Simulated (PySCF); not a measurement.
# Electron correlation in Ac(2+) (actinium, charge +2)

[Rn] 5f1, 2F determinant (an excited configuration). Computed with PySCF 2.14 in cc-pVDZ-X2C (9s8p6d4f1g, 100 functions), with the spin-free X2C one-electron Hamiltonian (Gaussian nucleus). Frozen: [Xe] 4f14 5d10; 9 electrons correlated.

```tsv
level	correlation energy (mhartree)
CCSD	-184.23
(T)	-4.38
CCSD(T)	-188.61
```

Diagnostics: T1 = 0.0036, D1 = 0.0087, largest double amplitude 0.025.

**Question.** Is a single reference adequate?

**Answer.** Yes, within this model without spin-orbit coupling: T1 lies below 0.03 and no double amplitude reaches 0.07.
